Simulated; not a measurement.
Task: Coulomb parameter of the 4f shell of the samarium ion Sm3+ in the model configuration [Xe] 4f4 6p1, as a second difference U = [E(n + 0.5) + E(n - 0.5) - 2 E(n)] / (0.5)^2 with all orbitals relaxed. "Bare": the charge of the atom changes with n. "Screened": the 6p shell takes up the change at fixed total charge, which measures U(4f,4f) + U(6p,6p) - 2 U(4f,6p). Method: Dirac Kohn-Sham, PBE, spin-unpolarised, spherical densities, finite nucleus; open shells are shared between the two j in proportion to 2j + 1; Fermi nuclear charge, rms radius 5.0819 fm; computed with a radial shooting solver on a logarithmic mesh with Libxc functionals. Estimate both.

Result: U(bare) = 19.616 eV, U(screened by 6p) = 9.436 eV.

Cost: 5 timed runs behind this needed 0.15 to 0.16 s of wall time each (median 0.16 s), on one thread (processor not recorded).
